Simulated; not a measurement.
Computed with an electronic-structure code on PBE0-D4/def2-TZVP structures; ΔE is electronic, products minus reactants. CBS: MP2 limit from def2 TZ/QZ plus the TZ coupled-cluster correction, frozen cores. Each species was taken in one conformer, which may not be the lowest.

Consider the cleavage of the Si–Si bond: `CO[SiH2][SiH2]Cl` + `N[SiH2]F` → `F[SiH2]N[SiH2]Cl` + `CO[SiH3]`.

`CO[SiH2][SiH2]Cl`:

```xyz
12

C    -1.513    0.998   -1.481
O    -0.491    0.171   -0.967
Si   -0.024    0.210    0.610
Si    1.689   -1.366    0.843
Cl    2.276   -1.304    2.824
H    -1.261    2.059   -1.368
H    -2.469    0.809   -0.979
H    -1.628    0.778   -2.543
H    -1.161   -0.124    1.517
H     0.467    1.567    0.993
H     1.240   -2.749    0.545
H     2.875   -1.051    0.007
```

`N[SiH2]F`:

Cartesian coordinates in Å:
```
N -0.032 0.767 0.712
Si 0.005 -0.392 -0.524
F 0.196 -1.903 -0.020
H -0.848 0.912 1.283
H 0.806 1.084 1.172
H 1.168 -0.106 -1.394
H -1.295 -0.362 -1.228
```

`F[SiH2]N[SiH2]Cl`:

```xyz
10

F     1.572   -1.975    0.455
Si    1.504   -0.444    0.000
N    -0.026   -0.022   -0.645
Si   -1.383    0.628    0.182
Cl   -2.739   -0.814    0.746
H     1.735    0.382    1.203
H     2.538   -0.280   -1.045
H    -0.195   -0.309   -1.600
H    -2.117    1.553   -0.707
H    -0.889    1.280    1.412
```

`CO[SiH3]`:

```xyz
9

C     0.609    0.726   -0.978
O     0.360    0.588    0.401
Si   -0.550   -0.635    1.013
H     1.135   -0.148   -1.381
H     1.237    1.605   -1.126
H    -0.321    0.864   -1.542
H    -0.576   -0.445    2.481
H     0.041   -1.959    0.671
H    -1.934   -0.595    0.461
```

| species | CCSD(T)/CBS(def2) energy (Eh) |
| --- | --- |
| `CO[SiH2][SiH2]Cl` | -1155.44170 |
| `N[SiH2]F` | -446.07709 |
| `F[SiH2]N[SiH2]Cl` | -1195.61677 |
| `CO[SiH3]` | -405.93001 |

Question: Work out ΔE.

Answer: ΔE = (-1195.61677) + (-405.93001) − (-1155.44170) − (-446.07709) = -0.02799 Eh = -73.5 kJ/mol.

Largest T1 diagnostic among the species: 0.011.

From PBE to PBE0 (25 % exact exchange), in def2-TZVPP and without D4, ΔE moves by −6.2 kJ/mol. Leaving LDA and LC-ωPBE aside and taking each functional with its dispersion term where it has one, the values, not all of them listed here, spread over 23.2 kJ/mol, from BHLYP-D4 to PBE-D4. LDA lies −5.4 kJ/mol from PBE without D4. At CCSD(T), def2-SVP lies −4.0 kJ/mol from the extrapolated value and def2-TZVPP −1.9 kJ/mol.

Wall times of runs on species here (7 to 12 atoms): PBE-D4/def2-TZVPP single point (4 runs), 1.7 to 3.1 s each on 2 to 4 threads; CCSD(T)/def2-SVP single point (4 runs), 1 to 6.5 s each on 2 to 4 threads; PBE0-D4/def2-TZVPP single point (4 runs), 1.8 to 4.3 s each on 2 to 4 threads; LC-wPBE/def2-TZVPP single point, 3.3 s on 4 threads; CCSD(T)/def2-TZVPP single point (4 runs), 21 s to 4 min each on 2 to 4 threads; PBE0-D4/def2-TZVP vibrational analysis (4 runs), 43 s to 3.2 min each on 2 to 4 threads. The processor was Arm Neoverse V1 (where recorded). Some hosts were shared with other jobs. The program was a development build.
